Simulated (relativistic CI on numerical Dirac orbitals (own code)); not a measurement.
**Inner-shell lines of Yb XXXIX**

Calculated at this level of theory: Dirac-Coulomb-Breit CI, separate exchange-only KLI orbitals for each configuration, model QED, valence Slater integrals scaled by 0.85 (own radial code, finite nucleus).

CI space (outside the closed core [Ar]): 3d10 4s2 4p2, 3d9 4s2 4p3, 3d9 4s2 4p2 4f, 3d9 4s2 4p2 5p, 3d9 4s 4p4, 3d10 4s 4p3. Levels of other configurations are missing.

The table holds the strongest lines. The upper levels have an inner-shell vacancy. Auger decay, open to those above the ionisation limit, is not computed, and radiative decays to configurations outside the model are missing too. Absolute energies can be off by a few tenths of a per cent, and at this charge the scaling can make term splittings too narrow, so close lines can change order. LS names give the leading component, which can be well under half, for lower levels too. Brackets number the levels in order of energy.

```csv
λ (Å),Upper,Lower,A (s⁻¹),gA (s⁻¹)
7.0163,3d9 4s2 4p2 4f 3D°_1 [119],3d10 4s2 4p2 3P_0 [1],8.47e+13,2.54e+14
7.01321,3d9 4s2 4p2 4f 3F°_2 [213],3d10 4s2 4p2 1D_2 [3],8.42e+13,4.21e+14
7.01044,3d9 4s2 4p2 4f 3G°_3 [214],3d10 4s2 4p2 1D_2 [3],8.14e+13,5.70e+14
7.00888,3d9 4s2 4p2 4f 3D°_2 [211],3d10 4s2 4p2 3P_1 [2],7.53e+13,3.76e+14
7.00739,3d9 4s2 4p2 4f 3F°_3 [337],3d10 4s2 4p2 3P_2 [4],7.62e+13,5.34e+14
7.00628,3d9 4s2 4p2 4f 3P°_1 [215],3d10 4s2 4p2 1D_2 [3],8.59e+13,2.58e+14
7.00496,3d9 4s2 4p2 4f 3D°_1 [341],3d10 4s2 4p2 1S_0 [5],8.24e+13,2.47e+14
7.00338,3d9 4s2 4p2 4f 3D°_2 [340],3d10 4s2 4p2 3P_2 [4],7.61e+13,3.81e+14
6.82616,3d9 4s2 4p2 4f 3D°_2 [275],3d10 4s2 4p2 1D_2 [3],5.17e+13,2.58e+14
6.81817,3d9 4s2 4p2 4f 3D°_1 [146],3d10 4s2 4p2 3P_0 [1],2.52e+14,7.55e+14
6.81601,3d9 4s2 4p2 4f 3D°_1 [272],3d10 4s2 4p2 3P_1 [2],2.58e+14,7.75e+14
6.81372,3d9 4s2 4p2 4f 1F°_3 [278],3d10 4s2 4p2 1D_2 [3],2.55e+14,1.79e+15
6.81238,3d9 4s2 4p2 4f 3P°_0 [274],3d10 4s2 4p2 3P_1 [2],2.76e+14,2.76e+14
6.8122,3d9 4s2 4p2 4f 1D°_2 [281],3d10 4s2 4p2 1D_2 [3],1.84e+14,9.19e+14
6.81215,3d9 4s2 4p2 4f 3D°_2 [275],3d10 4s2 4p2 3P_1 [2],2.10e+14,1.05e+15
6.8086,3d9 4s2 4p2 4f 1P°_1 [384],3d10 4s2 4p2 3P_2 [4],2.73e+14,8.18e+14
6.80629,3d9 4s2 4p2 4f 3D°_3 [385],3d10 4s2 4p2 3P_2 [4],2.53e+14,1.77e+15
6.80591,3d9 4s2 4p2 4f 3P°_2 [386],3d10 4s2 4p2 3P_2 [4],2.60e+14,1.30e+15
6.80583,3d9 4s2 4p2 4f 1P°_1 [287],3d10 4s2 4p2 1D_2 [3],2.65e+14,7.94e+14
6.80547,3d9 4s2 4p2 4f 1P°_1 [387],3d10 4s2 4p2 1S_0 [5],2.57e+14,7.71e+14
```

The calculation behind this took 2.2 s of wall time on one thread (processor not recorded).
